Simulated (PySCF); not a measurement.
# Low-lying terms of Rn (radon, neutral)

Ground state [Rn], ¹S. Calculation: PySCF 2.14, in aug-cc-pwCVTZ-PP with one added diffuse shell each of d, f type with ECP60MDF (8s7p7d5f1g, 108 functions); scalar relativity through the core potential. Vertical excitation energies in eV without spin-orbit coupling; excited terms of each kind are numbered among those the solver found. Frozen: 5s2 5p6.

```csv
term,leading excitation,EOM-EE-CCSD
1 3P°,6p → s,7.816
1 1P°,6p → s,8.159
2 3P°,6p → d,9.536
1 3S,6p → p,9.569
1 3F°,6p → d,9.702
1 3D,6p → p,9.917
1 1F°,6p → d,9.928
1 1D°,6p → d,9.995
1 1D,6p → p,10.028
1 1P,6p → p,10.141
1 3P,6p → p,10.148
1 1S,6p → p,10.688
```

The spin-orbit splitting of the hole, absent here, rivals or exceeds the spacing of these terms, so the LS terms are model states.

Only the lower part of the computed list is shown. The solver can miss terms. Rydberg members are limited by the diffuse functions of the basis.

Timing: the PySCF run behind this took 14 min of wall time on one thread of Arm Neoverse V1. The host was shared, so the time is rough.
